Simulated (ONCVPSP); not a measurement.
## Plane-wave convergence, ONCV potential for thorium (Th)

thorium, optimised norm-conserving Vanderbilt (ONCV), made with ONCVPSP 4.0.1 (BLYP, scalar-relativistic). Core [Xe] 4f14 5d10, reference 5f1 6s2 6p6 6d1 7s2. Waves: 6s+7s: rc 2.40 bohr, ncon 4, nbas 9, qcut 6 1/bohr, 2 projectors; 6p: rc 3.15 bohr, ncon 4, nbas 8, qcut 4.4 1/bohr, 2 projectors, debl 3.9 Ha; 6d: rc 3.40 bohr, ncon 3, nbas 7, qcut 2.8 1/bohr, 2 projectors, debl 0.8 Ha; 5f: rc 2.20 bohr, ncon 3, nbas 7, qcut 8.1 1/bohr, 2 projectors, debl 0.6 Ha. Local part: polynomial inside 1.65 bohr (lpopt 4, dvloc0 2 Ha). Core correction: Teter function, fcfact 3.75, rcfact 1.7.

Question: For each optimised wave give the share of its norm inside rc, the residual kinetic energy above qcut (Ha) and the cutoffs (Ha) for errors of 10, 1, 0.1 and 0.01 mHa per electron.

Answer:

```
         wave  norm inside rc  residual KE  10 mHa  1 mHa  0.1 mHa  0.01 mHa
           6s           0.945      5.4e-08     8.5   11.1     13.2      15.0
           7s           0.070      7.0e-08     6.9   10.2     12.7      14.7
           6p           0.955      6.9e-08     3.3    4.4      5.2       5.9
p projector 2           0.149      2.2e-05     5.8    7.2      8.8      21.0
           6d           0.576      4.2e-04     2.6    3.7      8.2      17.9
d projector 2           0.154      2.0e-03     3.1    4.2      7.5      16.9
           5f           0.754      2.6e-06    20.3   24.3     27.4      30.4
f projector 2           0.128      4.4e-07    19.1   23.6     27.1      29.6
```

The occupied waves need 24 Ha and 27 Ha for 1 and 0.1 mHa. Note: no bound ghost flagged; GHOST(+) flagged for d at 32.3 eV, s at 142.8 eV. 2 of 4 tests not solved or not reliable.

The ONCVPSP run behind this took 7.4 s (wall time) on one thread (processor not recorded).
